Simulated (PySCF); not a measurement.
The vertical singlet excitations below were computed for one of the candidates. Method used: TDDFT B3LYP/def2-SVPD, vertical, gas phase, core orbitals frozen in the response (PySCF 2.14.0, density-fitted response routines). Geometries: GFN2-xTB, one conformer each.

| state | ν̃ (cm⁻¹) | f | main configurations (H = HOMO, L = LUMO) |
| --- | --- | --- | --- |
| S1 | 42570 | 0.020 | H→L (99%) |
| S2 | 47330 | 0.012 | H-1→L (96%) |
| S3 | 48760 | 0.029 | H→L+1 (93%) |
| S4 | 52430 | 0.0064 | H→L+3 (35%), H→L+2 (32%), H-2→L (28%) |
| S5 | 53270 | 0.0055 | H→L+2 (53%), H-2→L (41%) |
| S6 | 54420 | 0.075 | H-1→L+1 (41%), H→L+3 (26%), H-2→L (19%) |
| S7 | 54640 | 0.079 | H-1→L+1 (54%), H→L+3 (23%) |
| S8 | 57040 | 0.013 | H→L+4 (90%) |

Orbital energies (eV): HOMO-3 -9.62, HOMO-2 -9.04, HOMO-1 -8.33, HOMO -7.61, LUMO -1.46, LUMO+1 -0.77, LUMO+2 -0.15.

Question: Which structure fits?
A. `C/C=P/CC(F)(F)F`
B. `F[SiH2]P[SiH2]C(F)F`
C. `FC(F)[Si@H](F)[SiH2]P`

Answer: C. Its S1 lies at 5.28 eV; the nearest of the others has S1 at 4.84 eV. S1 is HOMO→LUMO (99%). Löwdin shares by element: HOMO phosphorus 65%, silicon 14% or more, hydrogen 14% or more; LUMO silicon 51%, phosphorus 11%, carbon 7% (atoms not listed hold the other 31%). At the same level the other candidates give, for their lowest levels:
- `C/C=P/CC(F)(F)F`: 4.84 eV (f 0.008); 5.36 eV (f 0.230); 6.26 eV (f 0.001); 6.59 eV (f 0.000); 6.82 eV (f 0.012); T1 2.85 eV; HOMO -7.18, LUMO -1.90 eV
- `F[SiH2]P[SiH2]C(F)F`: 5.84 eV (f 0.016); 6.18 eV (f 0.010); 6.49 eV (f 0.063); 6.63 eV (f 0.043); 6.84 eV (f 0.014); T1 5.41 eV; HOMO -7.67, LUMO -0.85 eV

The values belong to the conformer `[F:1][CH:2]([F:3])[Si@H:4]([F:5])[SiH2:6][PH2:7]`: F1–C2–Si4–F5 97°, C2–Si4–Si6–P7 -66°, H–P7–Si6–Si4 72°, H–P7–Si6–Si4 165°.
Triplets come from the Tamm–Dancoff approximation.

Timing: 3 timed runs behind this (TDDFT B3LYP/def2-SVPD; inputs of 13 to 14 atoms) needed 29 to 93 s of wall time each, on one thread of Arm Neoverse V2 (where recorded). Some hosts were shared with other jobs, which can slow a run.
